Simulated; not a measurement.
TiCp2(CN)2 (C12H10N2Ti) was relaxed with PBE-D4 (def2-SVP) in these states: charge +1 doublet, charge -1 doublet, neutral singlet. The geometries follow in no particular order.

A:

Cartesian coordinates in Å:
```
Ti 0.0775 0.0997 -0.3543
C -1.7264 -0.3874 1.1472
C -2.0723 -0.9013 -0.1358
C -2.1998 0.2028 -1.0249
C -1.8897 1.4135 -0.2902
C -1.5828 1.0442 1.0409
H -1.6556 -0.9747 2.0715
H -2.2379 -1.9552 -0.3933
H -2.5006 0.1531 -2.0799
H -1.9444 2.4336 -0.6888
H -1.3333 1.7310 1.8601
C 1.1011 -0.4006 1.7534
C 1.8682 0.6225 1.1267
C 2.4359 0.0741 -0.0583
C 1.9816 -1.2962 -0.1860
C 1.1482 -1.5795 0.9214
H 0.6205 -0.3255 2.7371
H 2.0197 1.6442 1.4975
H 3.1150 0.5908 -0.7496
H 2.2831 -1.9977 -0.9731
H 0.6682 -2.5426 1.1387
C 0.1275 -0.9211 -2.1340
N 0.1342 -1.4654 -3.1893
C 0.6083 1.8713 -1.2443
N 0.9538 2.8663 -1.7924
```

B:

Cartesian coordinates in Å:
```
Ti 0.1942 0.1229 -0.1557
C -1.8075 -1.1022 -0.3667
C -0.9288 -1.5319 -1.4038
C -0.7382 -0.4238 -2.2921
C -1.4962 0.6743 -1.8032
C -2.1466 0.2690 -0.6032
H -2.1576 -1.7182 0.4703
H -0.4605 -2.5184 -1.5007
H -0.0744 -0.4094 -3.1630
H -1.5186 1.6798 -2.2361
H -2.7773 0.9027 0.0329
C -0.3702 -0.2276 2.1088
C 0.2018 1.0732 2.0022
C 1.5759 0.9094 1.6294
C 1.8428 -0.4823 1.5137
C 0.6405 -1.1914 1.7911
H -1.4093 -0.4484 2.3815
H -0.3117 2.0303 2.1504
H 2.2807 1.7192 1.4126
H 2.7913 -0.9276 1.1957
H 0.5104 -2.2801 1.7476
C 1.9043 -0.5420 -1.2644
N 2.8230 -0.9860 -1.8649
C 0.6248 2.1357 -0.7541
N 0.8073 3.2730 -1.0284
```

C:

Cartesian coordinates in Å:
```
Ti -0.002 0.071 0.299
C -1.168 0.602 -1.681
C -1.298 1.724 -0.820
C -2.036 1.313 0.333
C -2.373 -0.060 0.176
C -1.816 -0.512 -1.057
H -0.661 0.592 -2.653
H -0.876 2.722 -0.984
H -2.268 1.939 1.202
H -2.942 -0.668 0.887
H -1.897 -1.527 -1.464
C 1.171 -1.323 -1.195
C 1.315 -1.901 0.094
C 2.048 -0.985 0.909
C 2.369 0.153 0.118
C 1.807 -0.040 -1.179
H 0.664 -1.780 -2.053
H 0.907 -2.863 0.425
H 2.285 -1.120 1.971
H 2.931 1.031 0.453
H 1.879 0.660 -2.019
C 0.588 1.794 1.338
N 0.893 2.768 1.932
C -0.604 -0.996 2.000
N -0.913 -1.593 2.970
```

Question: Judge from the bond lengths which geometry belongs to which state (an estimate).

Answer: A is the charge +1 doublet (Ti1–C22 2.052 Å, Ti1–C24 2.052 Å, Ti1–C5 2.366 Å); B is the charge -1 doublet (Ti1–C22 2.144 Å, Ti1–C24 2.144 Å, Ti1–C5 2.424 Å); C is the neutral singlet (Ti1–C22 2.096 Å, Ti1–C24 2.096 Å, Ti1–C5 2.378 Å).

At PBE-D4/def2-SVP the highest occupied level of the relaxed charge -1 doublet lies above zero (up to 0.44 eV). By energy differences its removal costs 2.37 eV (each at its own geometry, to the charge 0 singlet, at PBE0-D4/def2-TZVP).

Run times: 3 timed runs behind this (PBE-D4/def2-SVP relaxation; inputs of 25 atoms) needed 43 to 71 s of wall time each, on one NVIDIA H100 GPU, with 2 threads of AMD EPYC 7R13. Launch command: `dft run in.yaml --threads 2 --pin off --events-out ev --progress --plain --max-ram 32768MiB --backend cuda --devices 0, --max-vram 18GiB`. The hosts and some GPUs were shared, so the times are rough. The program was a development build.
